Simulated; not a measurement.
Consider the redistribution: `[CH3][SnH2][SiH2]N` + `[NH2][GeH2][CH2][SiH3]` → `[CH3][SnH2][CH2][SiH3]` + `N[SiH2][GeH2][NH2]`.

Isolated molecules relaxed with PBE0-D4/def2-TZVP; ΔE leaves out vibrations. CCSD(T)/CBS is the MP2 limit (def2-TZVPP, def2-QZVPP) plus CCSD(T) − MP2 in def2-TZVPP, frozen cores. Functionals use def2-TZVPP. B3LYP here is the variant with VWN-RPA as its local correlation; programs differ in this. def2 core potentials past Kr. For Ge, Sn outer-core shells are correlated without core-valence functions, which leaves a few kJ/mol of doubt a bond. Scalar relativity is left out up to krypton. Each species was taken in one conformer, which may not be the lowest.

Task: Is it downhill or uphill in electronic energy at CCSD(T)/CBS, and by how much? (Best estimate.)

Result: the program gave: Uphill: ΔE = +0.16 eV.

Task: What do these levels give: PBE-D4, r2SCAN-D4, B3LYP-D4, ωB97M-V, B2PLYP, PBE, PBE0, SCS-MP2/def2-TZVPP, CCSD(T)/def2-TZVPP, HF/def2-QZVPP, SCS-MP2/def2-QZVPP, CCSD/CBS(def2)? (Estimate.)

Result: Computed: PBE-D4 0.16, r2SCAN-D4 0.18, B3LYP-D4 0.17, ωB97M-V 0.18, B2PLYP 0.18, PBE 0.17, PBE0 0.19, SCS-MP2/def2-TZVPP 0.17, CCSD(T)/def2-TZVPP 0.16, HF/def2-QZVPP 0.20, SCS-MP2/def2-QZVPP 0.17, CCSD/CBS(def2) 0.17 eV.

Largest T1 diagnostic among the species: 0.012.

In def2-TZVPP, CCSD(T) changes the Hartree–Fock value by −0.05 eV (the triples alone add −0.01 eV) and MP2 changes it by −0.03 eV.

Wall-clock times of runs on species here (12 to 14 atoms): PBE-D4/def2-TZVPP single point (4 runs), 1.8 to 3.4 s each on 2 to 4 threads, plus one NVIDIA H100 GPU for one of the runs; CCSD(T)/def2-TZVPP single point (4 runs), 3.7 s to 6.3 min each on 2 to 4 threads, plus one NVIDIA H100 GPU for one of the runs. They ran on various AMD EPYC and Arm Neoverse processors. The hosts and some GPUs were shared, and the program was a development build.
